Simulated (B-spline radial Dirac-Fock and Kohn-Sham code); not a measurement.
X-ray scattering factor of Cf³⁸⁺

System: the Cf³⁸⁺ ion in the configuration 1s2 2s2 2p6 3s2 3p6 3d10 4s2 4p6 4d10 4f14.

Input file task.json (cfg lists n, l and occupation; rrms is the nuclear radius in fm):

```json
{"items": [{
  "Z": 98,
  "q": 38,
  "cfg": [[1, 0, 2], [2, 0, 2], [2, 1, 6], [3, 0, 2], [3, 1, 6], [3, 2, 10], [4, 0, 2], [4, 1, 6], [4, 2, 10], [4, 3, 14]],
  "A": 251,
  "rrms": 5.8435,
  "do": ["scatter"],
  "s": [0.0, 0.05, 0.1, 0.15, 0.2, 0.25, 0.3, 0.35, 0.4, 0.45, 0.5, 0.6, 0.7, 0.8, 0.9, 1.0, 1.1, 1.2, 1.4, 1.6, 1.8, 2.0, 2.5, 3.0, 3.5, 4.0, 5.0, 6.0],
  "pz": [0, 0.1, 0.2, 0.3, 0.4, 0.5, 0.6, 0.8, 1.0, 1.2, 1.4, 1.6, 1.8, 2.0, 2.5, 3.0, 4.0, 5.0, 7.0, 10.0, 15.0, 20.0, 30.0, 40.0, 60.0, 100.0],
  "hv_scatter": [2000, 5000, 8047.8, 10000, 17479.3, 20000, 200000, 500000]
}]}
```

Run with: `python xray_run.py task.json out`

The computed values come from a radial finite-basis atomic code: Dirac-Fock densities. f₀ is the Fourier transform of the spherical electron density, S the Waller-Hartree incoherent function, and s = sin θ/λ.

```
s (Å⁻¹)      f₀       S
      0  60.000   0.000
   0.05  59.930   0.049
    0.1  59.720   0.195
   0.15  59.372   0.435
    0.2  58.890   0.767
   0.25  58.279   1.186
    0.3  57.545   1.687
   0.35  56.694   2.262
    0.4  55.735   2.904
   0.45  54.677   3.607
    0.5  53.529   4.361
    0.6  51.005   5.993
    0.7  48.250   7.738
    0.8  45.349   9.539
    0.9  42.385  11.351
      1  39.434  13.137
    1.1  36.562  14.872
    1.2  33.822  16.543
    1.4  28.887  19.668
    1.6  24.809  22.519
    1.8  21.599  25.142
      2  19.159  27.582
    2.5  15.392  33.032
      3  13.209  37.548
    3.5  11.426  41.101
      4   9.772  43.843
      5   7.149  47.755
      6   5.650  50.465
```

f₀ starts at the number of electrons, 60, and has fallen to half at s ≈ 1.35 Å⁻¹. The sum of ⟨r²⟩ over the electrons is 3.815 bohr².
